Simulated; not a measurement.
Final energies of [AlH2]+ ([AlH2+]) in kcal/mol relative to the state "singlet", each level at its own relaxed geometry (unnamed code in def2-TZVP; correlated levels with the program's default frozen cores; open shells unrestricted; singlets unrestricted at r2SCANh, unrestricted at CAM-B3LYP, restricted at MP2, restricted at CCSD(T)). An optimiser finds the nearest stationary point, so a lower structure may exist.

The multiplicity alone is fixed; the levels may sit in different spatial states of the open shells.

CCSD(T) started from a stationary point reached with r2SCANh/def2-TZVP; MP2 started from a stationary point reached with r2SCANh/def2-TZVP, and so inherits that basin.

The structure taken as zero, at frozen-core CCSD(T)/def2-TZVP:

```xyz
3

Al     0.0000     0.0000    -0.0001
H      0.2445    -1.5277     0.0859
H     -0.2445     1.5276    -0.0858
```
Charge +1, spin multiplicity 1.

```tsv
state	ends at CCSD(T) as	r2SCANh	CAM-B3LYP	MP2	CCSD(T)
singlet	bonds of the start, linear (D∞h)	0.0	0.0	0.0	0.0
triplet	bonds of the start, bent, 64°, with the ligands H···H only 1.84 Å apart (C2v)	60.7	67.0	68.9	[?]
```

Task: Estimate the withheld CCSD(T) energies.

Result: 
- triplet, CCSD(T): 69.4
